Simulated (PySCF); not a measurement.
**Md⁹¹⁺: ionisation energy**

Md⁹¹⁺ [Ne] → Md⁹²⁺ [He] 2s2 2p5 [2p1/2^2 2p3/2^3, M_J = 3/2], as a difference of total energies. Computed with PySCF 2.14 in an uncontracted even-tempered set (16 s from 96 bohr⁻², ratio 2.4; 14 p from 120 bohr⁻², ratio 2.4; 5 d from 420 bohr⁻², ratio 2.6; 4 f from 630 bohr⁻², ratio 2.6), with the two-component X2C-1e Hamiltonian. Correlated levels: nothing frozen; the 26 highest virtual spinors dropped. "Screened" scales the spin-orbit matrix elements by Boettger's factors to mimic the two-electron term; Breit and QED terms are absent.

```json
{"method": "GHF (spin-free)", "ionisation energy (eV)": "32604.4"}
{"method": "GMP2 (spin-free)", "ionisation energy (eV)": "32606.3"}
{"method": "GHF (screened spin-orbit)", "ionisation energy (eV)": "31057.5"}
{"method": "GMP2 (screened spin-orbit)", "ionisation energy (eV)": "31059.3"}
```

For this ion Breit and QED terms and the two-electron picture change, all absent here, outweigh the correlation shift from GHF to GMP2.

The spin-free rows lack the spin-orbit shift.

For comparison: 31000 ± 300 eV (theoretical estimate listed by NIST; NIST Atomic Spectra Database, ionization energies).
